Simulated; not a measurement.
`BC(O)OC` + `O=C[SeH]` → `B[Se]C=O` + `COCO`  (ligand exchange at a B–C bond)

Program: an electronic-structure code. Geometries: PBE0-D4/def2-TZVP. ΔE: electronic, gas phase. CCSD(T)/CBS is the MP2 limit (def2-TZVPP, def2-QZVPP) plus CCSD(T) − MP2 in def2-TZVPP, frozen cores. This one scheme is used for every species. Functionals use def2-TZVPP. For Se outer-core shells are correlated without core-valence functions, which leaves a few kJ/mol of doubt a bond. Scalar relativity is left out up to krypton. One conformer a species, not always the lowest. Close contacts that the SMILES don't draw, and that count in the energies: O···B 1.65 Å in `BC(O)OC`.

```tsv
level	ΔE (kcal/mol)
PBE-D4	-19.4
PBE0-D4	-22.0
ωB97X-V	-22.1
ωB97M-V	-21.3
B2PLYP	-23.1
r2SCAN	-20.7
PBE0	-22.1
HF/CBS(def2)	-29.9
```

Question: What does CCSD(T)/CBS give? (An estimate is asked.)

Answer: Computed: -24.2 kcal/mol. The listed levels differ from it by 4.8, 2.2, 2.1, 2.9, 1.1, 3.5, 2.1, -5.7 kcal/mol.

Largest T1 diagnostic among the species: 0.016.

In def2-TZVPP, CCSD(T) changes the Hartree–Fock value by +6.4 kcal/mol (the triples alone add +1.0 kcal/mol) and MP2 changes it by +6.1 kcal/mol. From PBE to PBE0 (25 % exact exchange), in def2-TZVPP and without D4, ΔE moves by −2.6 kcal/mol.

CCSD(T)/CBS has its own doubt, a few kJ/mol and more with outer-core shells, so smaller differences from it don't rank the levels.

Wall-clock times of runs on species here (5 to 12 atoms): PBE-D4/def2-TZVPP single point (4 runs), 2.3 to 3.5 s each; PBE0-D4/def2-TZVP vibrational analysis (3 runs), 69 s to 2.4 min each. They ran on 2 to 4 threads of various AMD EPYC and Arm Neoverse processors (where recorded). Some hosts were shared, and the program was a development build.
